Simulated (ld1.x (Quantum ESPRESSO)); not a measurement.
Pseudopotential generation for oxygen (O): PAW, LDA (PZ), scalar-relativistic.

The input file (ld1.x (Quantum ESPRESSO) 7.5):

```
&input
   title='O', zed=8., rel=1, dft='PZ', iswitch=3,
   config='[He] 2s2 2p4',
   nld=2, rlderiv=2.20, eminld=-4.0, emaxld=5.0, deld=0.02
 /
 &inputp
   pseudotype=3, lpaw=.true., tm=.true., lloc=-1, rcloc=0.65,
   nlcc=.true., rcore=0.60,
   which_augfun='GAUSS', rmatch_augfun=0.55,
   file_pseudopw='O.UPF', file_wfcaegen='ae.wfc', file_wfcncgen='nc.wfc', file_beta='beta', file_chi='chi', file_wfcusgen='us.wfc'
 /
4
2S  1  0   2.00   0.00  0.65  0.75  0.0
2S  1  0   0.00  -1.35  0.65  0.75  0.0
2P  2  1   4.00   0.00  1.60  2.00  0.0
2P  2  1   0.00  -0.20  1.60  2.00  0.0
 &test
   configts(1)='2s2 2p4'
 /
```

Command:

```bash
ld1.x < O.in > O.out
```

The program printed (shortened: banner, matrices, multipoles, cross overlaps and the repeated all-electron block are left out):

```
Program LD1 v.7.5
     --------------------------- All-electron run ----------------------------

     O
     scalar relativistic calculation

     atomic number is  8.00
     dft =PZ   lsd =0 sic =0 latt =0  beta=0.20 tr2=1.0E-14
     Exchange-correlation= PZ
                           (   1   1   0   0   0   0   0)
     mesh =1095 r(mesh) =  99.04343 a.u. xmin = -7.00 dx = 0.01250
     1 Ry =  13.60569312 eV, c = 137.03599908

     n l     nl                  e(Ry)          e(Ha)          e(eV)
     1 0     1S 1( 2.00)       -37.5495       -18.7748      -510.8874
     2 0     2S 1( 2.00)        -1.7458        -0.8729       -23.7531
     2 1     2P 1( 4.00)        -0.6761        -0.3380        -9.1985

     final scf error:  3.1E-15 reached in  28 iterations

     Etot =    -149.049789 Ry,     -74.524894 Ha,   -2027.925687 eV

     Ekin =     148.542013 Ry,      74.271007 Ha,    2021.017051 eV
     Encl =    -354.748318 Ry,    -177.374159 Ha,   -4826.596752 eV
     Eh   =      72.697341 Ry,      36.348671 Ha,     989.097716 eV
     Exc  =     -15.540825 Ry,      -7.770413 Ha,    -211.443701 eV

     normalization and overlap integrals

     s(1S/1S) =  1.000000  <r> =   0.2007  <r2> =    0.0544  r(max) =   0.1298
     s(2S/2S) =  1.000000  <r> =   1.1473  <r2> =    1.6045  r(max) =   0.8786
     s(2P/2P) =  1.000000  <r> =   1.2645  <r2> =    2.1318  r(max) =   0.8151

     ------------------------ End of All-electron run ------------------------

     --------------------- Generating PAW atomic setup --------------------

      Generating local potential from pseudized AE potential:
      Matching radius rcloc =   0.6500

      Local pseudo, rcloc= 0.651 Estimated cut-off energy=    56.22 Ry

      Computing core charge for nlcc:

       r > 0.60 : true rho core
       r < 0.60 : rho core = a sin(br)/r    a=   0.76  b=   4.59

      Integrated core pseudo-charge :   0.12
      Wfc-us  2S rcutus= 0.756  Estimated cut-off energy=    75.13 Ry
      Wfc-us  2S rcutus= 0.756  Estimated cut-off energy=    75.69 Ry
      Wfc-us  2P rcutus= 2.005  Estimated cut-off energy=    20.06 Ry
      Wfc-us  2P rcutus= 2.005  Estimated cut-off energy=    28.03 Ry

     Required augmentation: GAUSS   radius:    0.550000
     Message from routine us2paw:
     GAUSS augmentation functions are ususally harder than BESSEL; use BESSEL instead unless you have discontinuity in local potential

     Estimated PAW energy =  -40.163357 Ryd

     ------------------- End of pseudopotential generation -------------------

     Computing logarithmic derivative in   2.20192
     Computing logarithmic derivative in   2.20192
     Computing the partial wave expansion
     R is outside the sphere for l=    0 j= 0.00
     R is outside the sphere for l=    0 j= 0.00
     R is outside the sphere for l=    1 j= 0.00
     R is outside the sphere for l=    1 j= 0.00

     ---------------------- Testing the pseudopotential ----------------------

     O
     scalar relativistic calculation

     atomic number is  8.00   valence charge is  6.00
     dft = SLA  PZ   NOGX NOGC   lsd =0 sic =0 latt =0  beta=0.20 tr2=1.0E-14
     mesh =1095 r(mesh) =  99.04343 xmin = -7.00 dx = 0.01250

     n l     nl             e AE (Ry)        e PS (Ry)    De AE-PS (Ry)
     1 0     2S   1( 2.00)       -1.74582       -1.74585        0.00004
     2 1     2P   1( 4.00)       -0.67608       -0.67608       -0.00000

     eps = 5.0E-16  iter =  6

     Etot =    -149.049789 Ry,     -74.524894 Ha,   -2027.925687 eV
     Etotps =   -40.163434 Ry,     -20.081717 Ha,    -546.451357 eV

     Ekin =      33.238737 Ry,      16.619369 Ha,     452.236058 eV
     Encl =     -85.166665 Ry,     -42.583333 Ha,   -1158.751513 eV
     Ehrt =      27.305320 Ry,      13.652660 Ha,     371.507802 eV
     Ecxc =     -15.540826 Ry,      -7.770413 Ha,    -211.443704 eV
     (Ecc =      -0.099432 Ry,      -0.049716 Ha,      -1.352836 eV)

     ---------------------- End of pseudopotential test ----------------------
```

Generation and configuration tests took about 0.82 s on one core of a shared server CPU.
